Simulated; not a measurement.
Values are calculated unless marked as measured or tabulated.
Neutral molybdenum, configuration [Kr] 4d5 5s1. Code: a radial shooting solver on a logarithmic mesh with Libxc functionals. Model: Dirac Kohn-Sham, exchange-only PBE, spin-unpolarised, spherical densities, finite nucleus; open shells fill j = l - 1/2 first; Fermi nuclear charge, rms radius 4.4091 fm.

Spin-orbit splittings of the eigenvalues, e(l+1/2) - e(l-1/2), with zeta = 2 splitting/(2l+1) and mean radii in bohr:

[
 {"shell": "2p", "occ.": "6", "splitting (eV)": "106.6", "zeta (eV)": "71.06", "<r> j=l-1/2": "0.1307", "<r> j=l+1/2": "0.1353"},
 {"shell": "3p", "occ.": "6", "splitting (eV)": "17.54", "zeta (eV)": "11.70", "<r> j=l-1/2": "0.4234", "<r> j=l+1/2": "0.4340"},
 {"shell": "3d", "occ.": "10", "splitting (eV)": "3.322", "zeta (eV)": "1.329", "<r> j=l-1/2": "0.4133", "<r> j=l+1/2": "0.4168"},
 {"shell": "4p", "occ.": "6", "splitting (eV)": "2.490", "zeta (eV)": "1.660", "<r> j=l-1/2": "1.217", "<r> j=l+1/2": "1.249"},
 {"shell": "4d", "occ.": "5", "splitting (eV)": "0.1994", "zeta (eV)": "0.07974", "<r> j=l-1/2": "2.025", "<r> j=l+1/2": "2.063"}
]

The calculation behind this took 0.17 s on one thread (processor not recorded).
